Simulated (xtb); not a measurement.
Someone meant to run xtb 6.7.1 with GFN2-xTB on hexafluorodisilane (F$_{6}$Si$_{2}$), singlet, geometry from GFN2-xTB, atoms displaced at random by about 0.06 Å a coordinate.

The xtb input:
```
$ xtb mol.xyz --gfn 2 --chrg 0 --uhf 0 --hess --json

# file mol.xyz
8

F      1.98964176    -0.35962155    -1.23248680
Si     1.07892291    -0.04690303     0.22516963
F      1.79125752     1.18828007     0.84945940
F      1.63726571    -1.35022154     1.04773792
Si    -1.12076755    -0.06063263    -0.12078020
F     -1.61728773     1.21553991    -1.07592551
F     -1.77857902    -1.22133906    -0.80277172
F     -1.86397546     0.21004342     1.23423237
```

What the program printed (banner, timings and long lists left out):

```
   ID    Z sym.   atoms
    1    9 F      1, 3, 4, 6-8
    2   14 Si     2, 5

           -------------------------------------------------
          |                Calculation Setup                |
           -------------------------------------------------

           -------------------------------------------------
          |                 G F N 2 - x T B                 |
           -------------------------------------------------

          ...................................................
          :                      SETUP                      :
          :.................................................:
          :  # basis functions                  44          :
          :  # atomic orbitals                  42          :
          :  # shells                           18          :
          :  # electrons                        50          :
          :  max. iterations                   250          :
          :  Hamiltonian                  GFN2-xTB          :
          :  restarted?                      false          :
          :  GBSA solvation                  false          :
          :  PC potential                    false          :
          :  electronic temp.          300.0000000     K    :
          :  accuracy                    1.0000000          :
          :  -> integral cutoff          0.2500000E+02      :
          :  -> integral neglect         0.1000000E-07      :
          :  -> SCF convergence          0.1000000E-05 Eh   :
          :  -> wf. convergence          0.1000000E-03 e    :
          :  Broyden damping             0.4000000          :
          :  net charge                          0          :
          :  unpaired electrons                  0          :
          ...................................................

 iter      E             dE          RMSdq      gap      omega  full diag
   1    -32.2150731 -0.322151E+02  0.823E+00    6.35       0.0  T
   2    -32.2950024 -0.799293E-01  0.505E+00    5.78       1.0  T
   3    -32.3023230 -0.732055E-02  0.228E+00    5.94       1.0  T
   4    -32.3034548 -0.113186E-02  0.107E+00    5.74       1.0  T
   5    -32.3046915 -0.123661E-02  0.388E-01    5.89       1.0  T
   6    -32.3053763 -0.684814E-03  0.787E-02    5.83       1.0  T
   7    -32.3053886 -0.123336E-04  0.697E-02    5.83       1.0  T
   8    -32.3053848  0.377617E-05  0.563E-02    5.84       1.0  T
   9    -32.3053964 -0.115832E-04  0.296E-03    5.83      12.0  T
[...]
         :: total energy             -32.207606440437 Eh    ::
[...]
       8    275.04    -0.46641 ( 99.89%)    -0.55145 (  0.11%)    -0.46650
   ------------------------------------------------------------------------

   temp. (K)  partition function   enthalpy   heat capacity  entropy
                                   cal/mol     cal/K/mol   cal/K/mol   J/K/mol
 298.15  VIB   108.                 3607.423     21.443     21.397
         ROT  0.665E+06              888.752      2.981     29.624
         INT  0.720E+08             4496.175     24.424     51.022
         TR   0.215E+28             1481.254      4.968     41.284
         TOT                        5977.4288    29.3922    92.3056   386.2065

       T/K    H(0)-H(T)+PV         H(T)/Eh          T*S/Eh         G(T)/Eh
   ------------------------------------------------------------------------
    298.15    0.952564E-02    0.266757E-01    0.438574E-01   -0.171817E-01
   ------------------------------------------------------------------------

         :::::::::::::::::::::::::::::::::::::::::::::::::::::
         ::                  THERMODYNAMIC                  ::
         :::::::::::::::::::::::::::::::::::::::::::::::::::::
         :: total free energy         -32.224788095236 Eh   ::
         ::.................................................::
         :: total energy              -32.207606440446 Eh   ::
         :: zero point energy           0.017150064215 Eh   ::
         :: G(RRHO) w/o ZPVE           -0.034331719005 Eh   ::
         :: G(RRHO) contrib.           -0.017181654790 Eh   ::
         :::::::::::::::::::::::::::::::::::::::::::::::::::::
imag cut-off (cm-1) :    5.00
 found            2  significant imaginary frequencies
 writing imag mode distorted coords to xtbhess.xyz
 for further optimization.

           -------------------------------------------------
          | TOTAL ENERGY              -32.207606440446 Eh   |
          | TOTAL ENTHALPY            -32.180930737120 Eh   |
          | TOTAL FREE ENERGY         -32.224788095236 Eh   |
          | GRADIENT NORM               0.165201087538 Eh/α |
          | HOMO-LUMO GAP               5.834179038977 eV   |
           -------------------------------------------------
########################################################################
[WARNING] Runtime exception occurred
-1- hessian_numhess: Hessian on incompletely optimized geometry!
########################################################################

normal termination of xtb
```

**Question.** Diagnose this run.

**Answer.** --hess was run on a geometry that wasn't optimised. The run ends without an error, but with the wrong result: -32.20761 Eh against -32.23204 Eh for the correct input (15.33 kcal/mol). Signs: gap 5.83 eV in place of 6.26 eV; gradient norm 0.165 Eh/bohr in place of 0.001 Eh/bohr. Mend: use --ohess.
```diff
-$ xtb mol.xyz --gfn 2 --chrg 0 --uhf 0 --hess --json
+$ xtb mol.xyz --gfn 2 --chrg 0 --uhf 0 --ohess --json
```
